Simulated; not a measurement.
Input (SVWN5/def2-TZVPD):

Input:
```yaml
crystal:
  periodic: [false, false, false]
  atoms:
    - {symbol: C, position_ang: [2.65482464, 0.60617953, -0.46869820]}
    - {symbol: C, position_ang: [1.45565457, -0.21464940, -0.00400056]}
    - {symbol: C, position_ang: [0.13425509, 0.50211657, -0.24165901]}
    - {symbol: C, position_ang: [-1.09223806, -0.27319619, 0.20229246]}
    - {symbol: O, position_ang: [-1.01330587, -1.37383477, 0.69692754]}
    - {symbol: C, position_ang: [-2.42672820, 0.40880534, -0.00796481]}
    - {symbol: H, position_ang: [2.71042546, 1.56197940, 0.05852821]}
    - {symbol: H, position_ang: [2.59713841, 0.82325721, -1.53835334]}
    - {symbol: H, position_ang: [3.59033933, 0.07405965, -0.28890987]}
    - {symbol: H, position_ang: [1.43588541, -1.17777545, -0.51803410]}
    - {symbol: H, position_ang: [1.54791934, -0.44862058, 1.05858876]}
    - {symbol: H, position_ang: [0.00795939, 0.74407910, -1.30409680]}
    - {symbol: H, position_ang: [0.11909622, 1.47198759, 0.27046283]}
    - {symbol: H, position_ang: [-2.56761132, 0.64777003, -1.06495225]}
    - {symbol: H, position_ang: [-2.45658009, 1.35495021, 0.53820845]}
    - {symbol: H, position_ang: [-3.23273324, -0.23654398, 0.33331869]}
basis:
  gaussian:
    orbitals: def2-TZVPD
hamiltonian:
  xc: {name: SVWN5}
magnetization: {spin_polarized: true, initial_magnetization: 2}
```

Output:

```
Functional definition: SVWN5
integrals: 0.28 GiB planned
1564 factors; their error is unknown
0.23 GiB of the device are held for the grids
1.92 GiB of device memory are held for the factors and their scratch space
mean field: 2.43 GiB planned
mean field evaluation 1: about -7308.2934 eV, gradient 6.7e1 eV
mean field evaluation 2: about -7256.0007 eV, gradient 1.1e2 eV
mean field evaluation 4: about -7328.3328 eV, gradient 1.7e1 eV
mean field evaluation 8: about -7329.4002 eV, gradient 2.1e-1 eV
mean field evaluation 16: about -7329.3451 eV, gradient 1.4e-3 eV
mean field -7329.34508245 eV, -269.3484637715 hartree, gradient 3.7e-5 eV, S^2 2.002699; 2 other end points of the search recorded, 0 dependent functions left out
reference -7329.34514126 eV, -269.3484659326 hartree; 25, 23 occupied and 290, 292 virtual orbitals, 1564 factors
Total energy: -7329.34514126 eV, -269.3484659326 hartree
```

This state (charge 0, triplet) is run at the relaxed geometry of the species with charge 0 and multiplicity 1, and is a spin state other than that species' own.
